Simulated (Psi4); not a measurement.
Input for Psi4:
```
memory 2 GB

molecule mol {
0 2
  C     1.151031   -0.077040   -0.133525
  N     0.387395   -1.129053   -0.114685
  N    -0.840805   -0.586186    0.056918
  C    -0.721066    0.756893    0.128450
  N     0.542278    1.094981    0.008618
  H    -1.662180   -1.171012    0.111750
  H    -1.539677    1.433696    0.262740
}

set basis cc-pvdz
set reference uks

energy('svwn')
print_variables()
```

Question: What is the computed nuclear repulsion energy (SVWN/cc-pVDZ run with Psi4 1.11)?

Answer: 157.9367 Eh

Question: What is the computed number of basis functions (SVWN/cc-pVDZ)?

Answer: 80

Question: Give the total energy at the level SVWN/cc-pVDZ.

Answer: -240.2513 Eh

Question: What is the computed dipole moment (SVWN/cc-pVDZ)?

Answer: 3.83 D

Question: Predict the <S^2> from SVWN/cc-pVDZ.

Answer: 0.754

These values belong to the state on which the SCF converged, which isn't shown to be the lowest.
